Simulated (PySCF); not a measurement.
Telling isomers of C₅H₇N₃Si apart by NMR

- PBE0/pcSseg-1 with gauge-including orbitals
- structure optimised with GFN2-xTB
- program: PySCF
- equivalent nuclei averaged, relativity neglected, isolated molecule, one computed conformer

δ = σ(ref) − σ, references computed at the same level: ¹H and ¹³C vs TMS. Where no couplings were computed, multiplicities follow the n + 1 count of equivalent neighbours, and m marks all less simple cases (inequivalent or close neighbours, rings, F or P nearby). Shifts are as computed. Against solution values, carbons near 30 ppm lie about +3 ppm off and those near 130 ppm about +5 ppm. Of 1211 compounds with measured shifts, 218 miss one by over three times the rms of a fit or turn the order of signals round; such compounds aren't used in these exercises.

(1) Tabulate the signals of `C#Cc1nnc(C)n1[SiH3]`, `C#Cc1nnc([SiH3])n1C`, `C#CCn1ncc([SiH3])n1` and their relative energies.

(2) What is the quickest way to tell C#Cc1nnc(C)n1[SiH3] from C#Cc1nnc([SiH3])n1C?

(3) What is the quickest way to tell C#Cc1nnc(C)n1[SiH3] from C#CCn1ncc([SiH3])n1?

(4) What is the quickest way to tell C#Cc1nnc([SiH3])n1C from C#CCn1ncc([SiH3])n1?

Results:

(1) 
```json
{"SMILES": "C#Cc1nnc(C)n1[SiH3]", "carbon types": "3×C 1×CH 1×CH3", "δC": "156.6, 146.2, 94.9, 78.4, 14.1", "δH": "5.09 (s, 3H), 3.20 (s, 1H), 2.66 (s, 3H)", "E rel. (kcal/mol)": "0.0"}
{"SMILES": "C#Cc1nnc([SiH3])n1C", "carbon types": "3×C 1×CH 1×CH3", "δC": "151.5, 146.1, 96.7, 76.2, 31.2", "δH": "4.60 (s, 3H), 3.90 (s, 3H), 3.33 (s, 1H)", "E rel. (kcal/mol)": "15.3"}
{"SMILES": "C#CCn1ncc([SiH3])n1", "carbon types": "2×C 2×CH 1×CH2", "δC": "147.5, 141.0, 82.6, 82.0, 45.4", "δH": "7.86 (s, 1H), 5.28 (d, 2H), 4.57 (s, 3H), 1.84 (t, 1H)", "E rel. (kcal/mol)": "25.3"}
```

Energies are electronic energies at PBE0/pcSseg-1 on these geometries, without zero-point or thermal terms, each for the one conformer computed, which needn't be the lowest.

(2) Both give the same number of carbon signals, with the same numbers of each carbon type, so the positions decide. The first has a methyl carbon on an aromatic ring (CH3) at 14.1 ppm, the second a methyl carbon bonded to N (CH3) at 31.2 ppm. Their most deshielded carbons lie at 156.6 and 151.5 ppm. In the proton spectra the most deshielded non-exchanging signals are 5.09 (s, 3H) and 4.60 (s, 3H).

(3) Both give the same number of carbon signals, but DEPT or the intensities differ. The first has a methyl carbon on an aromatic ring (CH3) at 14.1 ppm, the second a propargylic sp3 CH2 bonded to N at 45.4 ppm. Their most deshielded carbons lie at 156.6 and 147.5 ppm. In the proton spectra the most deshielded non-exchanging signals are 5.09 (s, 3H) and 7.86 (s, 1H).

(4) Both give the same number of carbon signals, but DEPT or the intensities differ. The first has a methyl carbon bonded to N (CH3) at 31.2 ppm, the second a propargylic sp3 CH2 bonded to N at 45.4 ppm. Their most deshielded carbons lie at 151.5 and 147.5 ppm. In the proton spectra the most deshielded non-exchanging signals are 4.60 (s, 3H) and 7.86 (s, 1H).

Timing: 3 timed runs behind this (PBE0/pcSseg-1 NMR shielding; inputs of 16 atoms) needed 37 s to 2.3 min of wall time each, on one thread of Arm Neoverse V1 (where recorded). Some hosts were shared with other jobs.
